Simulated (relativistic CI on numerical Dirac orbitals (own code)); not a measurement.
# One change at a time: At83+

Base calculation: Dirac-Coulomb-Breit CI, orbitals from a KLI potential per configuration, model QED (radiative potential, 1s self-energy scaled to tabulated hydrogen-like ionisation energies), unscaled Slater integrals.

Configurations in the expansion: 1s2, 1s 2s, 1s 2p, 1s 3s, 1s 3p, 1s 3d, 1s 4s, 1s 4p, 1s 4d, 1s 4f, 1s 5s, 1s 5p, 1s 5d, 1s 5f, 1s 5g, 1s 6s, 1s 6p, 1s 6d, 2s2. Levels of other configurations are missing.

The lowest level and the first level of each name with at least 55 % of one term (blank where a level has no safe partner in the second run):

```tsv
Level	Base (eV)	Shift (eV)
1s2 1S_0	0.0	0.0
1s 2s 3S_1	80168.7	-7461.0
1s 2p 3P°_1	80305.9	-7512.6
1s 2s 1S_0	80377.9	-7570.3
1s 2p 3P°_0	80382.5	-7589.2
1s 2p 3P°_2	83296.4	-10503.1
1s 2p 1P°_1	83355.2	-10484.7
1s 3s 3S_1	95967.2	-9824.9
1s 3p 3P°_1	96002.8	-9836.7
1s 3p 3P°_0	96022.5	-9856.4
1s 3s 1S_0	96022.7	-9854.1
1s 3p 3P°_2	96894.3	-10728.2
1s 3d 3D_2	96903.6	-10722.9
1s 3d 3D_1	96910.1	-10729.4
```

At this charge energies of transitions that change n are usually good to better than 1 %, and those within a shell (Δn = 0) to a few per cent.

(1) One thing was changed in a second run, which moved the levels as shown. Which?
A. non-relativistic limit
B. QED terms removed
C. configuration mixing switched off
D. Breit term removed
E. P86 correlation estimate

Results:

(1) A. Non-relativistic limit. Without relativity the fine structure collapses and s electrons lose their extra binding.

LS names give the leading component of a level, which can be under half, so a name can repeat, a term be missing and a line seem to break the LS rules.

Of two timed runs behind this, the shorter needed 0.19 s of wall time and the longer 1.4 s, on one thread (processor not recorded).
